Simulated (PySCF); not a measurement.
Finite-field polarisability of Ta⁺ (tantalum, charge +1)

[Xe] 4f14 5d3 6s1, high-spin 5F determinant. Calculation: PySCF 2.14, in aug-cc-pwCVTZ-PP with ECP60MDF (8s8p7d4f3g, 122 functions); scalar relativity through the core potential. Frozen: 5s2 5p6. Energy changes in a uniform field (μhartree):

```tsv
axis	F (au)	HF	MP2	CCSD	CCSD(T)
x	0.0019	-95.434	-90.125	-90.719	-90.672
x	0.0038	-381.795	-360.607	-362.976	-362.790
y	0.0019	-95.434	-90.125	-90.719	-90.672
y	0.0038	-381.795	-360.607	-362.976	-362.790
z	0.0019	-95.434	-90.125	-90.719	-90.672
z	0.0038	-381.795	-360.607	-362.976	-362.790
```

Derive α along x at CCSD(T) from the two fields.

With ΔE = −αF²/2 − γF⁴/24, α = −(16 ΔE(F) − ΔE(2F))/(6F²) = 50.23 bohr³.

And the mean polarisability at each level?

HF 52.87, MP2 49.93, CCSD 50.26, CCSD(T) 50.23 bohr³.

Spin-orbit coupling, absent here, splits the open shell strongly.

The PySCF run behind this needed 8 min of wall time on one thread of Arm Neoverse V1. The host was shared with other jobs, which can slow a run. Work shared with other runs, such as the integrals, isn't counted.
